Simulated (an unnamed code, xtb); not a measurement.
**Two isomers of C4H9Ag**

Structure I: `CC(C)[CH2][Ag]`, a singlet. Structure II: `CCC[CH2][Ag]`, a singlet. Both are isolated molecules in the gas phase, relaxed with PBE0-D3(BJ)/def2-SVP; the shapes shown needn't be the lowest conformers.

I (Å):

```tsv
atom	x (Å)	y (Å)	z (Å)
C	0.1525	-0.0741	-1.4761
C	-0.7395	0.7897	-0.5958
C	-2.1862	0.2905	-0.6718
C	-0.2700	0.8364	0.8532
Ag	2.1788	0.4994	-1.5430
H	-0.1794	-0.0672	-2.5260
H	0.1663	-1.1209	-1.1273
H	-0.7268	1.8218	-0.9900
H	-2.8627	0.9266	-0.0778
H	-2.2639	-0.7383	-0.2818
H	-2.5544	0.2822	-1.7092
H	-0.9449	1.4416	1.4791
H	0.7430	1.2639	0.9285
H	-0.2336	-0.1780	1.2849
```

II (Å):

```xyz
14

C    -1.7280   -0.3701   -0.0277
C    -0.2980   -0.3136    0.4850
C     0.2028    1.0940    0.7944
C    -0.6039    1.8791    1.8090
Ag   -0.9054    0.8611    3.6343
H    -2.4414   -0.0028    0.7270
H    -2.0235   -1.3985   -0.2862
H    -1.8525    0.2493   -0.9313
H    -0.2142   -0.9244    1.4046
H     0.3768   -0.7779   -0.2546
H     1.2542    1.0322    1.1205
H     0.2204    1.6667   -0.1571
H    -0.1111    2.8229    2.0859
H    -1.6200    2.1135    1.4564
```

Runs give these differences E(II) − E(I): GFN2-xTB +1.97 kcal/mol; HF/STO-3G +1.47 kcal/mol (at GFN2-xTB geometries); r2SCAN-D4/def2-SVP +1.29 kcal/mol (at GFN2-xTB geometries).

Task: Estimate E(II) − E(I) at the level CCSD(T)/def2-SVP + ΔMP2/def2-TZVPP.

Result: Too close to call at this level: CCSD(T)/def2-SVP + ΔMP2/def2-TZVPP gives E(II) − E(I) = +1.45 kcal/mol.

How the difference moves with the method:

```csv
level,geometry,E(II) − E(I) (kcal/mol),departure from the last row (kcal/mol),"job, with rough time for the two"
GFN2-xTB,GFN2-xTB,+1.97,+0.52,optimisation
HF/STO-3G,GFN2-xTB,+1.47,+0.02,"single point, 4 s"
r2SCAN-D4/def2-SVP,GFN2-xTB,+1.29,−0.16,"single point, 11 s"
PBE0-D3(BJ)/def2-SVP,PBE0-D3(BJ)/def2-SVP,+0.51,−0.94,"optimisation, 1.7 min"
HF/def2-SVP,PBE0-D3(BJ)/def2-SVP,+0.87,−0.58,part of the CCSD(T) run
MP2/def2-SVP,PBE0-D3(BJ)/def2-SVP,+1.64,+0.19,part of the CCSD(T) run
CCSD(T)/def2-SVP,PBE0-D3(BJ)/def2-SVP,+1.40,−0.05,single point
CCSD(T)/def2-SVP + ΔMP2/def2-TZVPP,PBE0-D3(BJ)/def2-SVP,+1.45,,"single point, 3.4 min"
```

As drawn, both hold the same kinds of bond in the same numbers. Structure I has 2 methyl groups, II 1.

The largest departure from CCSD(T)/def2-SVP + ΔMP2/def2-TZVPP is that of PBE0-D3(BJ)/def2-SVP, 0.94 kcal/mol. The last row adds to CCSD(T) the change of the MP2 difference between the two basis sets, here +0.05 kcal/mol.

With harmonic frequencies from PBE0-D3(BJ)/def2-SVP (ideal gas, rigid rotor, one conformer each, 298.15 K, 1 atm): on the last row, ΔE + ΔZPE = +1.87, ΔH = +1.78, ΔG = +1.73 kcal/mol.

The correlated steps freeze 4 core orbitals; the last core shell of Ag is correlated, in a basis made for valence electrons. Atoms past krypton carry core potentials in the def2 sets, other sets are all-electron and non-relativistic, and no spin–orbit term is included. Programs: unnamed code, xtb 6.7.1; the last row on 2 threads of Intel(R) Xeon(R) Processor @ 2.50GHz (Skylake/Cascade Lake) on a shared host.
